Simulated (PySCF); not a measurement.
Geometry (Å), atoms numbered from 1 in this order:
```xyz
12

Al    1.345    0.305   -0.521
H     1.434    0.845   -2.007
H     2.575    0.074    0.449
N     0.129   -1.256   -0.440
C     0.220   -2.394   -0.869
S     0.334   -3.848   -1.416
Al   -1.312   -0.329    0.556
H    -1.370   -0.863    2.045
H    -2.562   -0.107   -0.390
N    -0.107    1.240    0.453
C    -0.216    2.390    0.845
S    -0.353    3.859    1.346
```

Geometry: PBE0-D3(BJ)/def2-SVP; GIAO absolute shieldings from PySCF, gas phase, non-relativistic, averaged over equivalent atoms.

At PBE0/pcSseg-1 (pcSseg-2 on Al) (222 basis functions, 34 s wall time on 1 thread of an Arm Neoverse V2, shared host):
```json
{"atoms": "Al1/Al7", "σ (ppm)": "432.8"}
{"atoms": "H2/H3/H8/H9", "σ (ppm)": "26.68"}
{"atoms": "N4/N10", "σ (ppm)": "135.8"}
{"atoms": "C5/C11", "σ (ppm)": "11.6"}
{"atoms": "S6/S12", "σ (ppm)": "669.7"}
```

Problem. Estimate the result of repeating the calculation with PBE/pcSseg-1 (pcSseg-2 on Al).

Solution. 
```json
{"atoms": "Al1/Al7", "σ at PBE/pcSseg-1 (pcSseg-2 on Al)": "418.6", "change": "-14.2"}
{"atoms": "H2/H3/H8/H9", "σ at PBE/pcSseg-1 (pcSseg-2 on Al)": "26.45", "change": "-0.23"}
{"atoms": "N4/N10", "σ at PBE/pcSseg-1 (pcSseg-2 on Al)": "132.3", "change": "-3.5"}
{"atoms": "C5/C11", "σ at PBE/pcSseg-1 (pcSseg-2 on Al)": "17.1", "change": "+5.5"}
{"atoms": "S6/S12", "σ at PBE/pcSseg-1 (pcSseg-2 on Al)": "659.5", "change": "-10.2"}
```

The largest change is at Al1/Al7 (aluminium bonded to 2 N, 2 H). Cost: 222 basis functions, 31 s wall time on 1 thread of an Arm Neoverse V2, shared host.
